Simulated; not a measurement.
All-electron atom: Rg I in [Rn] 5f14 6d10 7s1 (a chosen configuration; the ground configuration is not known).

Calculated with a radial shooting solver on a logarithmic mesh with Libxc functionals: Dirac Kohn-Sham, BLYP, spin-unpolarised, spherical densities, finite nucleus; Fermi nuclear charge, rms radius 6.05 fm (estimated from 0.836 A^(1/3) + 0.57 fm).

Energy parts (hartree):
total: -46199.1500
kinetic: 65262.5904
electron-nucleus: -127317.4363
Hartree: 16547.8183
exchange-correlation: -692.1223

Orbitals (lengths in bohr, moments of r in powers of bohr):
| orbital | occ. | eigenvalue (hartree) | <r^2> |
|---|---|---|---|
| 1s1/2 | 2 | -6862.016 | 0.0001456 |
| 2s1/2 | 2 | -1387.580 | 0.002070 |
| 2p1/2 | 2 | -1352.335 | 0.001336 |
| 2p3/2 | 4 | -973.7789 | 0.002484 |
| 3s1/2 | 2 | -370.4369 | 0.01367 |
| 3p1/2 | 2 | -352.9742 | 0.01193 |
| 3p3/2 | 4 | -261.6832 | 0.01790 |
| 3d3/2 | 4 | -234.0169 | 0.01311 |
| 3d5/2 | 6 | -218.2308 | 0.01463 |
| 4s1/2 | 2 | -104.9287 | 0.06154 |
| 4p1/2 | 2 | -96.36278 | 0.05968 |
| 4p3/2 | 4 | -70.46794 | 0.08384 |
| 4d3/2 | 4 | -57.06034 | 0.07972 |
| 4d5/2 | 6 | -52.83579 | 0.08662 |
| 4f5/2 | 6 | -35.22690 | 0.07447 |
| 4f7/2 | 8 | -33.98936 | 0.07750 |
| 5s1/2 | 2 | -26.71360 | 0.2391 |
| 5p1/2 | 2 | -22.89959 | 0.2483 |
| 5p3/2 | 4 | -15.54858 | 0.3460 |
| 5d3/2 | 4 | -9.97466 | 0.3929 |
| 5d5/2 | 6 | -8.92836 | 0.4281 |
| 5f5/2 | 6 | -2.40045 | 0.6104 |
| 5f7/2 | 8 | -2.18637 | 0.6414 |
| 6s1/2 | 2 | -4.58187 | 1.015 |
| 6p1/2 | 2 | -3.23487 | 1.171 |
| 6p3/2 | 4 | -1.76559 | 1.800 |
| 6d3/2 | 4 | -0.29584 | 3.669 |
| 6d5/2 | 6 | -0.19585 | 4.563 |
| 7s1/2 | 1 | -0.30582 | 7.659 |
| 7p1/2 | 0 | -0.08697 | 15.34 |

The highest occupied level is 6d5/2 at -5.329 eV. Summed over all electrons, <r^2> = 79.34 bohr^2, which gives a Langevin (diamagnetic) susceptibility term of -62.8 x 10^-6 cm^3/mol. The electron density at the nucleus is 3.199e+07 e/bohr^3. The density falls to 0.001 e/bohr^3 at r = 4.40 bohr.

Timing: the calculation behind this needed 0.25 s on one thread (processor not recorded).
